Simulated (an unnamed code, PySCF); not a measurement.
CH9NOSi3, SMILES [SiH3][C@@H]1[SiH2]O[SiH2]N1. Atoms are numbered in the order given.

```xyz
15

Si     2.3146     0.7359    -0.1749
C      0.5877     0.4834     0.5531
N     -0.4257     1.1361    -0.2798
Si    -1.9503     0.3285    -0.4920
O     -1.5077    -1.2096    -0.0026
Si     0.0628    -1.3538     0.5634
H      2.5962     2.2014    -0.3011
H      2.3960     0.1179    -1.5320
H      3.3523     0.1223     0.7129
H      0.5892     0.8422     1.6045
H     -0.2618     2.1124    -0.4982
H     -3.0685     0.8056     0.3788
H     -2.4104     0.3658    -1.9097
H      0.0980    -1.9510     1.9284
H      0.8732    -2.1977    -0.3636
```

Coordinates come from a PBE0-D3(BJ)/def2-SVP optimisation. The structure was generated by enumeration; whether it is a known compound was not checked. The values are those of a single conformer.

Two levels are set side by side: PBE-D3(BJ)/def2-SVP (unnamed code) and PBE0-D3(BJ)/def2-SVP (unnamed code). Each level has its own optimised geometry; the coordinates shown are those of the second. Frequencies come from the Hessian of PySCF at each geometry. Differences are taken from unrounded values.

| quantity | PBE0-D3(BJ) |
|---|---|
| mean bond length (Å) | 1.529 |
| bond Si1–C2 (Å) | 1.891 |
| bond C2–N3 (Å) | 1.465 |
| bond C2–Si6 (Å) | 1.911 |
| bond N3–Si4 (Å) | 1.738 |
| bond Si4–O5 (Å) | 1.674 |
| bond O5–Si6 (Å) | 1.676 |
| bond Si1–H7 (Å) | 1.498 |
| bond Si1–H8 (Å) | 1.493 |
| bond Si1–H9 (Å) | 1.497 |
| bond C2–H10 (Å) | 1.111 |
| bond N3–H11 (Å) | 1.014 |
| bond Si4–H12 (Å) | 1.495 |
| bond Si4–H13 (Å) | 1.491 |
| bond Si6–H14 (Å) | 1.490 |
| bond Si6–H15 (Å) | 1.493 |
| highest harmonic wavenumber (cm⁻¹) | 3635 |
| mean harmonic wavenumber (cm⁻¹) | 1111 |
| zero-point energy (kcal/mol) | 61.96 |

What does PBE-D3(BJ) give, and how far is it from PBE0-D3(BJ)? (The exact figures need the calculation; the answer reports its results.)


```csv
quantity,PBE-D3(BJ),PBE-D3(BJ) minus PBE0-D3(BJ)
mean bond length (Å),1.541,0.012
bond Si1–C2 (Å),1.903,0.012
bond C2–N3 (Å),1.473,0.008
bond C2–Si6 (Å),1.924,0.013
bond N3–Si4 (Å),1.752,0.014
bond Si4–O5 (Å),1.691,0.017
bond O5–Si6 (Å),1.693,0.018
bond Si1–H7 (Å),1.508,0.011
bond Si1–H8 (Å),1.503,0.010
bond Si1–H9 (Å),1.507,0.010
bond C2–H10 (Å),1.120,0.009
bond N3–H11 (Å),1.023,0.009
bond Si4–H12 (Å),1.508,0.012
bond Si4–H13 (Å),1.503,0.012
bond Si6–H14 (Å),1.502,0.011
bond Si6–H15 (Å),1.504,0.011
highest harmonic wavenumber (cm⁻¹),3510,-125
mean harmonic wavenumber (cm⁻¹),1071,-40
zero-point energy (kcal/mol),59.72,-2.25
```

GGA bonds tend to be longer and softer than those of functionals with exact exchange. Differences between two approximate levels are no errors against the true value.
